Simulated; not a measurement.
Problem. The astatine ion At9+, 76 electrons, occupied as [Xe] 4f14 5d8. Calculated with a radial shooting solver on a logarithmic mesh with Libxc functionals: Dirac Kohn-Sham, PBEsol, spin-unpolarised, spherical densities, finite nucleus; open shells fill j = l - 1/2 first; Fermi nuclear charge, rms radius 5.5391 fm. Some entries of the table are withheld. Estimate them.

orbital  occ.  eigenvalue (hartree)  <r> (bohr)
1s1/2       2             -3519.653     0.01530
2s1/2       2             -641.5869     0.06361
2p1/2       2             -617.5776     0.05197
2p3/2       4             -522.0867     0.06126
3s1/2       2             -160.2114      0.1654
3p1/2       2             -149.2510      0.1560
3p3/2       4             -127.7238      0.1728
3d3/2       4             -109.7373      0.1498
3d5/2       6             -105.2078      0.1548
4s1/2       2             -41.42754      0.3631
4p1/2       2             -36.60357         (1)
4p3/2       4             -31.21846         (2)
4d3/2       4             -23.36251      0.3997
4d5/2       6             -22.35700      0.4106
4f5/2       6             -12.11317      0.4135
4f7/2       8             -11.87315      0.4193
5s1/2       2             -11.56314      0.7815
5p1/2       2              -9.81195      0.8217
5p3/2       4              -8.66557      0.8989
5d3/2       4              -6.09014         (3)
5d5/2       4              -5.92155         (4)
6s1/2       0              -4.60968       1.595
6p1/2       0              -4.02655       1.719
6p3/2       0              -3.73714       1.844

Solution. 
(1) 4p1/2 <r> (bohr): 0.3631
(2) 4p3/2 <r> (bohr): 0.3982
(3) 5d3/2 <r> (bohr): 1.028
(4) 5d5/2 <r> (bohr): 1.054

The run behind this took 0.15 s of wall time on one thread (processor not recorded).
